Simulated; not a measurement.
Values are calculated unless marked as measured or tabulated.
Species: Lu9+. Configuration: [Kr] 4d10 4f9 5s2 5p5 (not the ground configuration). Level of theory: scalar-relativistic Kohn-Sham, PBE, spin-polarised, spherical densities, finite nucleus; open shells are filled with parallel spins first (spin-orbit coupling, left out, can overturn this in heavy ions); Fermi nuclear charge, rms radius 5.37 fm (a radial shooting solver on a logarithmic mesh with Libxc functionals).

Radial electron density D(r) = 4 pi r^2 rho(r):

r (bohr)  D(r) (e/bohr)   spin D(r)
0.002097          19.46  -0.0000119
0.002753          28.22   0.0000210
0.003585          39.35    0.000122
0.004705          53.39    0.000404
0.006176          68.96     0.00112
0.008106          83.64     0.00280
0.01064           93.83     0.00652
0.01397           96.27      0.0141
0.01833           91.26      0.0280
0.02406           85.66      0.0492
0.03158           90.56      0.0733
0.04146           109.7      0.0840
0.05398           127.7      0.0619
0.07085           123.8      0.0203
0.093             103.5      0.0686
0.1221            102.3       0.392
0.1602            117.1        1.16
0.2103            98.49        2.69
0.2761            60.95        5.44
0.3624            59.81        8.53
0.4756            64.53        9.12
0.6243            41.58        6.85
0.8195            21.03        4.39
1.067             12.72        2.60
1.401             5.625        1.00
1.838             1.147       0.181
2.413           0.08429      0.0117
3.167          0.001641    0.000187

D(r) has 4 maxima, at r = 0.0132, 0.0594, 0.165, 0.439 bohr, and minima at 0.0252, 0.107, 0.314 bohr, inside which lie 1.91, 11.07, 29.58 electrons.

Cost: the run behind this took 0.37 s on one thread (processor not recorded).
